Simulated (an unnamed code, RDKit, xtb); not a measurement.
Molecule: 2,2-difluorooxetane, C$_{3}$H$_{4}$F$_{2}$O (charge 0, singlet). SMILES: C1OC(F)(F)C1

Atoms: F1, C2, F3, C4, C5, O6, H7, H8, H9, H10. Bonds: F1-C2, C2-F3, C2-C4, C2-O6, C4-C5, C4-H7, C4-H8, C5-O6, C5-H9, C5-H10.

Optimised bond lengths (Å) and angles (degrees) at several levels: GFN-FF with xtb; MMFF94 with RDKit; UFF with RDKit; GFN1-xTB with xtb; B3LYP-D3(BJ)/def2-TZVP with the unnamed code.

| coordinate | GFN-FF | MMFF94 | UFF | GFN1-xTB | B3LYP-D3(BJ)/def2-TZVP |
|---|---|---|---|---|---|
| F1-C2 | 1.340 | … | 1.384 | 1.344 | 1.355 |
| C2-F3 | 1.340 | … | 1.384 | 1.344 | 1.355 |
| C2-C4 | 1.555 | … | 1.506 | 1.527 | 1.525 |
| C2-O6 | 1.455 | … | 1.405 | 1.381 | 1.385 |
| C4-C5 | 1.543 | … | 1.509 | 1.537 | 1.538 |
| C4-H7 | 1.094 | … | 1.112 | 1.088 | 1.086 |
| C5-O6 | 1.435 | … | 1.408 | 1.441 | 1.463 |
| C5-H9 | 1.102 | … | 1.112 | 1.094 | 1.089 |
| F1-C2-F3 | 114.1 | … | 112.7 | 106.4 | 105.7 |
| F1-C2-C4 | 111.7 | … | 113.2 | 115.5 | 116.5 |

### Question
Fill in the missing entries.

### Answer

- F1-C2, MMFF94: 1.349
- C2-F3, MMFF94: 1.349
- C2-C4, MMFF94: 1.526
- C2-O6, MMFF94: 1.447
- C4-C5, MMFF94: 1.520
- C4-H7, MMFF94: 1.093
- C5-O6, MMFF94: 1.441
- C5-H9, MMFF94: 1.094
- F1-C2-F3, MMFF94: 107.6
- F1-C2-C4, MMFF94: 116.1
